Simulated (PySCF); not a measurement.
Cost against size for one kind of job: PySCF 2.14.0, density-fitted response routines, TDDFT CAM-B3LYP/def2-SVPD, vertical, gas phase, core orbitals frozen in the response; work: 10 singlets by full TDDFT, 4 Tamm–Dancoff triplets, polarisability, ΔSCF ions. Hardware: an x86-64 server with one thread, no GPU, on a shared host. Times come from a shared host and carry two figures at best.

```csv
species (SMILES),atoms,electrons,basis functions,SCF cycles,wall time
C=C=C=O,6,28,99,14,13 s
ClC1CC1,9,40,127,12,?
C=C/C=C\B(F)F,12,52,186,13,?
C[N](C)[GeH2][SiH3],16,76,210,10,58 s
CC[O][GaH][CH2][SiH3],17,82,233,11,4.7 min
C=Cc1ccccc1CN,21,72,288,13,?
```

Task: Estimate the withheld figures.

Result: `ClC1CC1`: 20 s; `C=C/C=C\B(F)F`: 44 s; `C=Cc1ccccc1CN`: 17 min.

Task: With all rows, how does the wall time grow with the number of basis functions N?

Result: A straight line through log(time) against log(N) has slope 3.8 between N = 99 and 288, and the rows scatter about it by a factor of about 2.1 (standard error of the fit). This is a fit to these rows, whose iteration counts differ, not the method's formal scaling.

Task: Which species took longest, and how many times the shortest run?

Result: `C=Cc1ccccc1CN`, at 17 min: about 78 times the shortest (13 s).
